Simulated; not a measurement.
A set of 12 reactions (ligand exchange), with CCSD(T)/CBS values in kJ/mol:

```
                                                                                    reaction      ΔE
                                 `CN[SiH](Cl)Cl` + `[SiH3]S` → `[SiH3]S[SiH](Cl)Cl` + CH₃NH₂     3.5
                                               `[SiH3]CBC=S` + CH₃NH₂ → `CNBC=S` + `C[SiH3]`  -126.0
                                  `O[Si](F)([SiH3])[SiH3]` + HI → `O[Si](F)([SiH3])I` + SiH₄  -109.8
                             `N=[C]([SiH3])[InH2]` + `CCNC` → `CC[N](C)[InH2]` + `N=C[SiH3]`   -45.0
                                       `C=C(C)O[SiH3]` + `C=CCS` → `C=CCS[SiH3]` + `C=C(C)O`    11.3
                           `C[SiH2][SiH](N)Cl` + `O[SiH3]` → `N[SiH](Cl)O[SiH3]` + `C[SiH3]`  -133.2
                                      `C[SiH2][SiH](N)Cl` + HCl → `C[SiH2][SiH](Cl)Cl` + NH₃   -40.2
                                  `[NH2][Ga]([OH])[Br]` + NH₃ → `[NH2][Ga]([NH2])[Br]` + H₂O    11.1
                         `[SiH3]N([SiH3])[SiH2]Cl` + `OBF` → `FBO[SiH3]` + `[SiH3]N[SiH2]Cl`   -28.5
                         `C#[C][Ti]([OH])([F])[Cl]` + HCl → `C#[C][Ti]([F])([Cl])[Cl]` + H₂O   -20.2
                          `[NH2][In]([OH])[O][SiH3]` + H₂S → `[OH][In]([SH])[O][SiH3]` + NH₃   -81.4
`Cl[Si](Cl)(Cl)[GeH2][Si](Cl)(Cl)Cl` + H₂Se → `Cl[Si](Cl)(Cl)[SeH]` + `Cl[Si](Cl)(Cl)[GeH3]`   -36.3
```

Computed with an electronic-structure code on PBE0-D4/def2-TZVP structures; ΔE is electronic, products minus reactants. CCSD(T)/CBS is the MP2 limit (def2-TZVPP, def2-QZVPP) plus CCSD(T) − MP2 in def2-TZVPP, frozen cores. This one scheme is used for every species. DFT in def2-TZVPP. Elements past krypton have def2 core potentials. For Br, Ga, Ge, I, In, Se, Ti outer-core shells are correlated without core-valence functions, which leaves a few kJ/mol of doubt a bond. Scalar relativity is left out up to krypton. Each species was taken in one conformer, which may not be the lowest.

Q: Give the mean, mean absolute and largest difference (level minus CCSD(T)/CBS, kJ/mol) for: PBE-D4, PBE0-D4, ωB97X-V, ωB97M-V, PBE, r2SCAN, PBE0, HF/def2-TZVPP, MP2/def2-TZVPP, SCS-MP2/def2-TZVPP, CCSD(T)/def2-TZVPP, MP2/def2-QZVPP, SCS-MP2/def2-QZVPP, CCSD/CBS(def2). (Best estimate.)

A: the program gave:
| level | mean | mean absolute | largest |
| --- | --- | --- | --- |
| PBE-D4 | 4.2 | 9.2 | 27.4 |
| PBE0-D4 | 2.5 | 6.8 | 17.2 |
| ωB97X-V | 2.9 | 3.6 | 11.1 |
| ωB97M-V | 1.4 | 2.6 | 9.4 |
| PBE | 4.0 | 7.8 | 26.8 |
| r2SCAN | 1.0 | 4.0 | 9.2 |
| PBE0 | 2.2 | 6.1 | 16.6 |
| HF/def2-TZVPP | -0.9 | 13.5 | -28.1 |
| MP2/def2-TZVPP | -1.3 | 2.4 | -8.9 |
| SCS-MP2/def2-TZVPP | 0.1 | 4.2 | -10.2 |
| CCSD(T)/def2-TZVPP | 2.8 | 3.4 | 7.0 |
| MP2/def2-QZVPP | -3.0 | 3.6 | -13.1 |
| SCS-MP2/def2-QZVPP | -1.5 | 3.7 | -10.1 |
| CCSD/CBS(def2) | 0.3 | 2.3 | 5.8 |

The largest T1 diagnostic in the set is 0.024, for `C#[C][Ti]([F])([Cl])[Cl]` (customary mark 0.02).

CCSD(T)/CBS is a level of theory with its own doubt, and the functionals carry their triple-zeta basis error, so these figures describe this set and don't rank the functionals.

Wall times of runs on species here (2 to 15 atoms): PBE-D4/def2-TZVPP single point (41 runs), 0.2 to 3.9 s each on 2 to 8 threads, plus one NVIDIA H100 GPU for 2 of the runs; B97M-V/def2-TZVPP single point (39 runs), 0.55 to 15 s each on 2 to 8 threads, plus one NVIDIA H100 GPU for 2 of the runs; CCSD(T)/def2-QZVPP single point (8 runs), 0.95 to 80 s each on 2 threads; wB97M-V/def2-TZVPP single point (41 runs), 0.55 to 20 s each on 2 to 8 threads, plus one NVIDIA H100 GPU for 2 of the runs; PBE0-D4/def2-TZVP relaxation (41 runs), 0.6 s to 2.7 min each on 2 to 8 threads, plus one NVIDIA H100 GPU for 2 of the runs; PBE0-D4/def2-TZVP vibrational analysis (39 runs), 0.8 s to 3.4 min each on 2 to 8 threads, plus one NVIDIA H100 GPU for 2 of the runs. They ran on various AMD EPYC, Arm Neoverse and Intel Xeon processors (where recorded). Some hosts and some GPUs were shared, and the program was a development build.
